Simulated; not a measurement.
Reactions of C2H8GeOS (`C[O][GeH]([CH3])[SH]`).

Gas-phase electronic energies from the program, PBE0-D4/def2-TZVP geometries. CCSD(T)/CBS is the MP2 limit (def2-TZVPP, def2-QZVPP) plus CCSD(T) − MP2 in def2-TZVPP, frozen cores. This one scheme is used for every species. Functionals use def2-TZVPP. Triplets are unrestricted, without spin–orbit coupling. For Ga, Ge, Se outer-core shells are correlated without core-valence functions, which leaves a few kJ/mol of doubt a bond. Scalar relativity is left out up to krypton. Each species was taken in one conformer, which may not be the lowest.

| reaction | PBE0-D4 (kcal/mol) | MP2/CBS(def2) (kcal/mol) | PBE-D4 (kcal/mol) | CCSD/CBS(def2) (kcal/mol) | CCSD(T)/CBS(def2) (kcal/mol) |
| --- | --- | --- | --- | --- | --- |
| `C[O][GeH]([CH3])[SH]` + SiH₄ → `C[O][GeH]([CH3])[SiH3]` + H₂S | 10.8 | 13.4 | 10.0 | 11.5 | 11.7 |
| `C[O][GeH]([CH3])[SH]` + `[CH3][Ga]([F])[SeH]` → `C[O][GeH]([CH3])[SeH]` + `[CH3][Ga]([F])[SH]` | 1.3 | 1.0 | 1.2 | 1.1 | 1.1 |
| `C[O][GeH]([CH3])[SH]` + `Cl[SiH]1[SiH2]S1` → `C[O][GeH]([SH])[Cl]` + `C[SiH]1[SiH2]S1` | 0.6 | 2.2 | 0.6 | 1.8 | 1.8 |
| `C[O][GeH]([CH3])[SH]` + `S[SiH](Cl)Cl` → `CS[SiH](Cl)Cl` + `C[O][GeH2][SH]` | 10.6 | 11.8 | 10.0 | 11.9 | 11.7 |
| `C[O][GeH]([CH3])[SH]` + H₂ → `C[O][GeH2][CH3]` + H₂S | 10.4 | 12.3 | 11.3 | 8.5 | 10.0 |
| `C[O][GeH]([CH3])[SH]` + H–F → `C[O][GeH]([F])[SH]` + CH₄ | -18.1 | -16.8 | -18.9 | -18.0 | -17.6 |
| `C[O][GeH]([CH3])[SH]` + `COCC(=O)O` → `C[O][GeH]([SH])[O]C` + `CCC(=O)O` | -19.8 | -22.6 | -19.2 | -21.8 | -21.7 |
| `C[O][GeH]([CH3])[SH]` → `[CH2]` (triplet) + `C[O][GeH2][SH]` | 113.0 | 118.1 | 114.8 | 111.5 | 114.3 |
| `C[O][GeH]([CH3])[SH]` + H₂ → `C[O][GeH2][SH]` + CH₄ | -7.0 | -4.5 | -6.5 | -7.0 | -5.9 |
| `C[O][GeH]([CH3])[SH]` → `C[O][GeH]` + CH₃SH | 51.1 | 54.3 | 46.5 | 49.4 | 50.2 |

Largest T1 diagnostic: 0.016, for `C[O][GeH]`.

Wall times of runs on species here (2 to 15 atoms): PBE-D4/def2-TZVPP single point (24 runs), 0.1 to 12 s each on 2 to 4 threads, plus one NVIDIA H100 GPU for 3 of the runs; PBE0-D4/def2-TZVP vibrational analysis (17 runs), 0.15 s to 8.4 min each on 2 to 4 threads, plus one NVIDIA H100 GPU for 2 of the runs. They ran on various AMD EPYC, Arm Neoverse and Intel Xeon processors (where recorded). Some hosts and some GPUs were shared with other jobs. The program was a development build.
